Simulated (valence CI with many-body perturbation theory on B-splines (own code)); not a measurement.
## Hyperfine factors and g values of Cm47+

Computed by configuration interaction combined with many-body perturbation theory (CI+MBPT): three valence electrons over a frozen Dirac-Fock core [Kr] 4d10, a basis of 7 s, 7 p, 7 d, 7 f, 4 g, 2 h functions for each j, with the one-electron correlation potential Σ1, the two-electron term Σ2, the three-electron term Σ3, Breit, model QED; selected CI, second order for the rest, scaled by the run's own slope (own B-spline code, finite nucleus).

No measured spectrum was set against this ion. As an estimate, large intervals hold to a few tenths of a per cent, small ones and those within an open d or f shell to about a per cent. The list stops below the first excitations out of the core.

A/g_I is the dipole constant over the nuclear g factor μ/I (μ in nuclear magnetons, uniformly magnetised nucleus), B/Q the quadrupole constant per barn. Both hold the static response of the core; the bare values leave it out. Large factors of s and p1/2 electrons are usually good to 5 to 10 %; those of open d and f shells near neutrality can be off by tens of per cent, and small factors of p3/2, d and f electrons come from cancelling terms and can be off by a factor of two or in sign, in half-filled shells by more. B is blank for J = 1/2, where it vanishes, and for nearly pure S terms. Energies count from the lowest level.

Levels are named by their leading jj configuration (3d3/2^4 stands for four electrons in 3d with j = 3/2), which in mixed levels can hold well under half, so a name can repeat and another be missing. Letters in brackets count levels of one name in rising energy.

| Level | E (cm⁻¹) | g | A/g_I (MHz) | A/g_I bare | B/Q (MHz/b) | B/Q bare |
| --- | --- | --- | --- | --- | --- | --- |
| (4f5/2^3) J=9/2 | 0 | 0.807 | 15400 | 15000 | 2020 | 1870 |
| (4f5/2^3) J=3/2 | 62212 | 0.789 | 15600 | 15200 | -1040 | -956 |
| (4f5/2^3) J=5/2 | 101660 | 0.794 | 15400 | 15000 | 1570 | 1460 |
| (4f5/2^2 4f7/2) J=11/2 [a] | 135240 | 0.975 | 11400 | 11600 | 5230 | 4710 |
| (4f5/2^2 4f7/2) J=9/2 [a] | 168600 | 0.994 | 11400 | 11700 | -5110 | -4700 |
| (4f5/2^2 4f7/2) J=13/2 | 188630 | 1.008 | 11100 | 11400 | 16000 | 14500 |
| (4f5/2^2 4f7/2) J=5/2 [a] | 191490 | 0.987 | 10800 | 11000 | -10300 | -9420 |
| (4f5/2^2 4f7/2) J=3/2 [a] | 193740 | 1.284 | 4830 | 5960 | -5550 | -5180 |
| (4f5/2^2 4f7/2) J=7/2 [a] | 194890 | 0.991 | 11400 | 11600 | -11700 | -10700 |
| (4f5/2^2 4f7/2) J=15/2 | 218610 | 1.028 | 10900 | 11300 | 27400 | 24900 |
| (4f5/2^2 4f7/2) J=7/2 [b] | 222060 | 1.060 | 9150 | 9520 | 5550 | 4980 |
| (4f5/2^2 4f7/2) J=1/2 | 241880 | 0.243 | 32300 | 30700 |  |  |
| (4f5/2^2 4f7/2) J=5/2 [b] | 242660 | 1.097 | 9170 | 9750 | 10800 | 9990 |
| (4f5/2^2 4f7/2) J=3/2 [b] | 243060 | 1.049 | 10500 | 11000 | 3790 | 3540 |
| (4f5/2^2 4f7/2) J=11/2 [b] | 244460 | 1.041 | 10100 | 10500 | 10600 | 9450 |
| (4f5/2^2 4f7/2) J=9/2 [b] | 263500 | 1.080 | 9210 | 9710 | 11300 | 10200 |
| (4f5/2 4f7/2^2) J=13/2 [a] | 298640 | 1.038 | 9490 | 9770 | 12500 | 11400 |
| (4f5/2 4f7/2^2) J=9/2 [a] | 329590 | 1.070 | 9500 | 9970 | -7690 | -6970 |
| (4f5/2 4f7/2^2) J=7/2 [a] | 336500 | 1.099 | 8080 | 8540 | -5550 | -5100 |
| (4f5/2 4f7/2^2) J=15/2 | 336700 | 1.073 | 9120 | 9570 | 21200 | 19200 |
| (4f5/2 4f7/2^2) J=11/2 [a] | 339770 | 1.086 | 8400 | 8830 | 2500 | 2140 |
| (4f5/2 4f7/2^2) J=3/2 [a] | 349430 | 1.273 | 3200 | 4080 | -2000 | -1760 |
| (4f5/2^2 4f7/2) J=7/2 [c] | 354600 | 1.237 | 6320 | 7350 | 17600 | 16000 |
| (4f5/2 4f7/2^2) J=5/2 [a] | 367810 | 1.171 | 6690 | 7400 | -12100 | -11100 |
| (4f5/2 4f7/2^2) J=9/2 [b] | 371750 | 1.083 | 8120 | 8500 | 8410 | 7630 |
| (4f5/2 4f7/2^2) J=11/2 [b] | 383910 | 1.093 | 9040 | 9580 | 3260 | 2930 |
| (4f5/2 4f7/2^2) J=1/2 | 384150 | 0.406 | 25900 | 24600 |  |  |
| (4f5/2 4f7/2^2) J=13/2 [b] | 391070 | 1.051 | 9780 | 10200 | 14500 | 13300 |
| (4f5/2 4f7/2^2) J=17/2 | 398590 | 1.052 | 9580 | 9960 | 38800 | 35400 |
| (4f5/2 4f7/2^2) J=3/2 [b] | 401910 | 1.002 | 10900 | 11200 | 10100 | 9130 |
| (4f5/2 4f7/2^2) J=5/2 [b] | 414240 | 0.982 | 12100 | 12400 | -772 | -618 |
| (4f5/2 4f7/2^2) J=7/2 [b] | 441300 | 1.106 | 6030 | 6300 | 28700 | 26200 |
| (4f5/2 4f7/2^2) J=9/2 [c] | 450920 | 1.088 | 9250 | 9800 | 5060 | 4680 |
| (4f5/2 4f7/2^2) J=7/2 [c] | 470990 | 1.066 | 10300 | 10800 | 7200 | 6580 |
| (4f7/2^3) J=15/2 | 474650 | 1.086 | 7940 | 8320 | 18900 | 17200 |
| (4f7/2^3) J=9/2 | 503270 | 1.102 | 7970 | 8450 | -5440 | -4870 |
| (4f7/2^3) J=11/2 | 523470 | 1.114 | 7640 | 8140 | 3610 | 3300 |
| (4f7/2^3) J=3/2 | 525060 | 1.096 | 7750 | 8160 | -12200 | -11000 |
| (4f5/2 4f7/2^2) J=5/2 [c] | 527360 | 1.067 | 10600 | 11100 | 20500 | 18600 |
| (4f7/2^3) J=5/2 | 617830 | 0.936 | 11200 | 11100 | 24700 | 22500 |

Run time: the run behind this needed 44 s (wall time) on one thread of Intel Xeon at 2.3 GHz. The host was shared with other jobs, which can slow a run.
